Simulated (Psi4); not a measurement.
C4H5, doublet (typed; the unrestricted solution is spin-contaminated), geometry from GFN2-xTB. Base run: CCSD(T)/STO-3G (Psi4).

Psi4 was given this input:
```
memory 2 GB

molecule {
0 2
  C     0.84692229    1.66620199   -0.08747240
  C     0.09879661    0.62624235    0.04234718
  C    -0.68909255   -0.45553461    0.18070429
  C    -0.31450294   -1.74723046   -0.10483390
  H     1.47874189    2.03273611    0.71229901
  H     0.89057657    2.24159017   -1.00409682
  H    -1.69512568   -0.27739734    0.54712238
  H     0.67137918   -1.97107091   -0.46990799
  H    -0.99831246   -2.56393367    0.03011240
}

set basis sto-3g
set reference uhf

energy('ccsd(t)')
print_variables()
```

Each row names what was changed in the base input (with any setting that the change needs).

| change | ΔE vs base (kcal/mol) | MP2 correlation (Eh) | basis functions | outcome |
|---|---|---|---|---|
| base | 0.000 | -0.17279 | 25 | converged |
| method = scs-mp2 | … | -0.17279 | 25 | converged |
| cc_type = df | - | - | - | input refused |
| method = cisd | - | - | - | input refused |
| puream = off | 0.000 | -0.17279 | 25 | converged |
| puream = on | 0.000 | -0.17279 | 25 | converged |
| method = lccd | … | -0.17279 | 25 | converged |
| freeze_core = on | 0.99 | -0.17113 | 25 | converged |
| method = mp2.5 | 43.08 | -0.17278 | 25 | converged |
| method = mp2 | 54.83 | -0.17278 | 25 | converged |

Task: Some entries are withheld; supply them.

Result: 
- method = scs-mp2, ΔE vs base (kcal/mol): 48.96
- method = lccd, ΔE vs base (kcal/mol): 13.67

Open shells are given as the SCF converged; they aren't shown to be the lowest states, and a large step between rows can be another state.

- cc_type = df: ended with `psi4.driver.p4util.exceptions.MissingMethodError: Method=ccsd(t) is not available for any derivative level under conditions CC_TYPE=DF, REFERENCE=UHF, FREEZE_CORE=FALSE, QC_MODULE=(auto). See https://psicode.org/psi4manual/master/introduction.html#ss-ccsd-prt-`
- method = cisd: ended with `psi4.driver.p4util.exceptions.MissingMethodError: Method=cisd is not available for any derivative level under conditions CI_TYPE=CONV, REFERENCE=UHF, FREEZE_CORE=FALSE, QC_MODULE=(auto). See https://psicode.org/psi4manual/master/introduction.html#ss-cisd. Or d`
